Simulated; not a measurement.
Wavefunction ladder for CH7AlBN

Cartesian coordinates in Å:
```
N 0.844 1.367 -1.114
C 0.338 0.159 -0.760
B 0.755 -0.682 0.374
Al -1.246 -0.640 1.022
H 1.539 1.796 -0.527
H 0.330 1.985 -1.715
H -0.427 -0.184 -1.458
H 0.210 -1.805 0.405
H 1.615 -0.448 1.169
H -1.522 -0.595 2.587
H -2.437 -0.954 0.017
```

Total charge 0; spin multiplicity 1. The bonds changed during the relaxation, so this is another structure than the one it started from. All single points use the PBE0-D4/def2-TZVP geometry. It is one conformer, not always the lowest. Frozen core, restricted reference. CBS rows extrapolate triple and quadruple zeta; past MP2 they add the triple-zeta difference.

```tsv
basis	HF (Eh)	MP2 corr.	CCSD corr.	(T)	CCSD(T) total
def2-SVP	-362.78001	-0.48096	?	-0.01746	?
def2-TZVPP	?	?	-0.63208	-0.02645	?
def2-QZVPP	-363.01476	-0.62790	–	–	–
CBS(def2)	-363.01660	?	-0.69930	as TZ	?
```

Task: Fill in the withheld values. (Estimate.)

Result: The calculation gave: def2-SVP CCSD corr.: -0.53094; def2-SVP CCSD(T) total: -363.32841; def2-TZVPP HF (Eh): -363.00144; def2-TZVPP MP2 corr.: -0.58928; def2-TZVPP CCSD(T) total: -363.65997; CBS(def2) MP2 corr.: -0.65651; CBS(def2) CCSD(T) total: -363.74235.

Wall times of runs on this molecule (11 atoms): PBE0-D4/def2-SVP single point, 1.5 s; PBE0-D4/def2-TZVPP single point, 3.8 s; PBE0-D4/def2-QZVPP single point, 12 s; MP2/def2-QZVPP single point, 30 s; PBE0-D4/def2-TZVP vibrational analysis, 3 min; CCSD(T)/def2-TZVPP single point, 7.2 min. They ran on 2 threads of Arm Neoverse V1. The hosts were shared, and the program was a development build.
